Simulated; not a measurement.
Results of a calculation; reference values are marked as such.
Dispersion coefficients C6 (hartree bohr^6) between ground-configuration atoms and ions, from the Casimir-Polder integral (3/pi) of alpha_A(iw) alpha_B(iw). Level of theory: scalar-relativistic Kohn-Sham, PBE, spin-polarised, spherical densities, finite nucleus; open shells are filled with parallel spins first (spin-orbit coupling, left out, can overturn this in heavy ions); Fermi nuclear charge, rms radius of each element as measured or else 0.836 A^(1/3) + 0.57 fm (a radial shooting solver on a logarithmic mesh with Libxc functionals). Response by self-consistent Sternheimer equations with the Hartree and adiabatic LDA kernel, the relativistic mass of each level held fixed and spin-orbit coupling left out. For heavy and open-shell atoms this level of theory can miss by tens of per cent.

C6,Zr,Bk,Re,Lu,Cs,Cf+
Zr,1589,,,,,
Bk,1776,1988,,,,
Re,1042,1164,717.9,,,
Lu,1628,1822,1061,1679,,
Cs,2999,3383,1817,3167,6937,
Cf+,840.4,942.0,577.8,858.0,1492,468.1

Static polarisabilities (bohr^3): Zr ([Kr] 4d2 5s2) 115.9, Bk ([Rn] 5f9 7s2) 133.0, Re ([Xe] 4f14 5d5 6s2) 61.78, Lu ([Xe] 4f14 5d1 6s2) 149.9, Cs ([Xe] 6s1) 404.8, Cf+ ([Rn] 5f10 7s1) 52.20. The combination rule 2 Ca Cb / ((alpha_b/alpha_a) Ca + (alpha_a/alpha_b) Cb) gives 579.1 for Re-Cf+, against 577.8 from the integral.

Run times: 6 timed runs behind this needed 1.2 to 2.5 s of wall time each (median 2 s), on one thread (processor not recorded).
